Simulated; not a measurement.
Be II, configuration [He] 2s1.

Method: scalar-relativistic Kohn-Sham, PBE, spin-polarised, spherical densities, finite nucleus; open shells are filled with parallel spins first; Fermi nuclear charge, rms radius 2.519 fm; computed with a radial shooting solver on a logarithmic mesh with Libxc functionals.

Energy parts (hartree):
part                     energy
total                 -14.30219
kinetic                14.25705
electron-nucleus      -31.86810
Hartree                 5.82970
exchange-correlation   -2.52083

Orbitals (lengths in bohr, moments of r in powers of bohr; r(max) is where P^2 peaks):
1s up: occ. 1; eigenvalue (hartree) -4.32986; <1/r> 3.669; r(max) 0.2656
1s down: occ. 1; eigenvalue (hartree) -4.31110; <1/r> 3.669; r(max) 0.2659
2s up: occ. 1; eigenvalue (hartree) -0.53193; <1/r> 0.6289; r(max) 1.869

The highest occupied level is 2s up at -14.474 eV. The spin density at the nucleus is 0.9819 e/bohr^3 (1s 0.0185, 2s 0.9634). Spin moment in Bohr magnetons: 1. Summed over all electrons, <r^2> = 6.445 bohr^2, which gives a Langevin (diamagnetic) susceptibility term of -5.1 x 10^-6 cm^3/mol. The electron density at the nucleus is 35.69 e/bohr^3 (large components only). The density falls to 0.001 e/bohr^3 at r = 3.43 bohr. For comparison, the ionisation energy in NIST's Atomic Spectra Database is 18.211 eV (measured). In exact Kohn-Sham theory the highest level is minus the ionisation energy, but local and semilocal functionals leave it too shallow, through self-interaction and a potential that decays too fast; potentials with the right tail come closer.

Cost: the calculation behind this took 0.08 s (wall time) on one thread (processor not recorded).
